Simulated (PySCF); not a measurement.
**Po: electron affinity**

Po⁻ [Xe] 4f14 5d10 6s2 6p5 (2P) → Po [Xe] 4f14 5d10 6s2 6p4 (3P), as a difference of total energies. Calculation: PySCF 2.14, in def2-TZVPPD with the def2 core potential (60 electrons) (7s6p4d2f, 59 functions); a scalar-relativistic core potential. Correlated levels: valence: 5s2 5p6 5d10 frozen; valence and next inner shell: nothing frozen outside the core potential. The calculations carry no spin-orbit coupling.

```tsv
method	electron affinity (eV)
UHF	0.914
LDA	2.223
PBE	1.959
PBE0	1.896
r2SCAN	1.874
PW91	2.009
M06-2X	1.550
BP86	2.114
B3LYP	2.038
MP2 (valence)	1.648
SCS-MP2 (valence)	1.648
MP2 (valence and next inner shell)	1.741
SCS-MP2 (valence and next inner shell)	1.700
```

Problem. How much does correlation contribute at MP2 (valence and next inner shell)?

Solution. 1.741 − (0.914) = 0.827 eV, measured against UHF.

Spin-orbit coupling is strong in these open shells (close to jj coupling). The scalar numbers leave it out and a first-order estimate fails, so it can dominate the gap to the real levels.

In the anion the highest occupied orbital energy is positive at LDA, PBE, r2SCAN, PW91, BP86, B3LYP, a self-interaction effect; the basis confines that electron, and the energy difference can still be sensible.
